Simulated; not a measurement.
Exchange energies: the exact (Fock) value of the Kohn-Sham orbitals and density-functional approximations, as 100 (|E| - |E exact|)/|E exact|, negative where the magnitude is too small. Species: Hg39+ [Kr] 4d5; Zn+ [Ar] 3d10 4s1. All-electron calculation, non-relativistic Kohn-Sham, PBE, spin-polarised, spherical densities, point nucleus. Program: a radial shooting solver on a logarithmic mesh with Libxc functionals. Every spin shell is full or empty, so the densities are truly spherical. Functionals are evaluated on that one density, not self-consistently.

| functional | Hg39+ | Zn+ |
|---|---|---|
| exact (hartree) | -278.138 | -69.3147 |
| LDA | -4.59 | -5.68 |
| PBEsol | -2.14 | -2.38 |
| revPBE | -0.27 | +0.12 |
| RPBE | -0.22 | +0.21 |
| PW86 | -0.30 | +0.48 |
| OPTX | +1.53 | +1.01 |
| SOGGA | -2.16 | -2.40 |
| EV93 | -0.29 | +0.52 |
| TPSS | -0.37 | +0.30 |
| revTPSS | -0.94 | -0.45 |
| SCAN | +0.08 | +0.46 |
| TASK | -2.02 | -2.43 |

Of two timed runs behind this, the shorter needed 0.12 s of wall time and the longer 0.13 s, on one thread (processor not recorded).
